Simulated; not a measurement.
Isolated molecules relaxed with PBE0-D4/def2-TZVP; ΔE leaves out vibrations. CCSD(T)/CBS is the MP2 limit (def2-TZVPP, def2-QZVPP) plus CCSD(T) − MP2 in def2-TZVPP, frozen cores. Functionals use def2-TZVPP. B3LYP here is the variant with VWN-RPA as its local correlation; programs differ in this.

Consider the redistribution: `FC(F)(F)C1=CC(C(F)(F)F)=[O+][Al-]([Cl])([Cl])[O]1` + `CB(F)[SiH3]` → `[SiH3][Al]([Cl])[Cl]` + `C[B-]1(F)OC(C(F)(F)F)=CC(C(F)(F)F)=[O+]1`.

CCSD(T)/CBS gives +74.6 kJ/mol.

(1) Another level gave +61.8 kJ/mol. Which?
A. BHLYP-D4/def2-TZVPP
B. revPBE/def2-TZVPP
C. B3LYP-D4/def2-TZVPP
D. r2SCAN0/def2-TZVPP

Largest T1 diagnostic among the species: 0.015.

Answers

(1) B. revPBE 61.8, r2SCAN0 73.6, B3LYP-D4 81.7, BHLYP-D4 87.7 kJ/mol.

The D4 term adds +5.1 kJ/mol with B3LYP and +2.9 kJ/mol with PBE0; it sums over pairs of atoms, weighted by their polarisabilities, and B3LYP, whose exchange is more repulsive, gets the larger term. Leaving LDA and LC-ωPBE aside and taking each functional with its dispersion term where it has one, the values, not all of them listed here, spread over 27.1 kJ/mol, from PBE-D4 to BHLYP-D4. LDA lies −15.0 kJ/mol from PBE without D4.

CCSD(T)/CBS has its own doubt, a few kJ/mol and more with outer-core shells, so smaller differences from it don't rank the levels.

Wall-clock times of runs on species here (7 to 20 atoms): BHLYP-D4/def2-TZVPP single point (4 runs), 2.5 to 7 s each on 2 to 11 threads, plus one NVIDIA H100 GPU for 2 of the runs; PBE0-D4/def2-TZVP vibrational analysis (2 runs), 2.4 to 3.5 min each on 2 threads. The processor was AMD EPYC 7R13 (where recorded). Some hosts were shared, and the program was a development build.
